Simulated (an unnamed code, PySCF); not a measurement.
The PySCF input:
```python
from pyscf import gto, scf, mp

mol = gto.M(
    atom='''
Al   -0.059499    0.014810   -0.039856
C    -1.484436   -1.620793    0.200320
H    -1.070656   -2.586678   -0.127885
H    -2.420790   -1.492399   -0.364077
H    -1.787492   -1.759919    1.249447
C     0.230929    1.932802   -1.039998
H     1.109020    1.928797   -1.703930
H     0.392184    2.755555   -0.326598
H    -0.615211    2.248087   -1.669626
O     1.323695   -0.329480    0.886694
H     2.097916   -0.522190    1.405315
''',
    basis='sto-3g',
    charge=-1,
    spin=1,
    verbose=4,
)

mf = scf.UHF(mol)
mf.kernel()

pt = mp.MP2(mf, frozen=8)
pt.kernel()
print('E(MP2) = %.10f' % pt.e_tot)
```

Q: Give the equivalent unnamed-code input.

A: This is not unique; one that fits is 
Unnamed-code input:
```yaml
crystal:
  periodic: [false, false, false]
  atoms:
    - {symbol: Al, position_ang: [-0.05949894, 0.01480982, -0.03985611]}
    - {symbol: C, position_ang: [-1.48443607, -1.62079289, 0.20032043]}
    - {symbol: H, position_ang: [-1.07065601, -2.58667781, -0.12788458]}
    - {symbol: H, position_ang: [-2.42079013, -1.49239913, -0.36407689]}
    - {symbol: H, position_ang: [-1.78749153, -1.75991934, 1.24944739]}
    - {symbol: C, position_ang: [0.23092858, 1.93280214, -1.03999817]}
    - {symbol: H, position_ang: [1.10902001, 1.92879699, -1.70393006]}
    - {symbol: H, position_ang: [0.39218448, 2.75555545, -0.32659809]}
    - {symbol: H, position_ang: [-0.61521081, 2.24808699, -1.66962647]}
    - {symbol: O, position_ang: [1.32369490, -0.32947953, 0.88669365]}
    - {symbol: H, position_ang: [2.09791598, -0.52219010, 1.40531537]}
basis:
  gaussian:
    orbitals: STO-3G
total_charge: -1
magnetization: {spin_polarized: true, initial_magnetization: 1}
correlation: {method: mp2, electrons: outside_noble_gas}
accuracy: high
```

Both were run: PySCF gave -391.593771 Eh and the unnamed code -391.593771 Eh, 0.000 mEh apart.
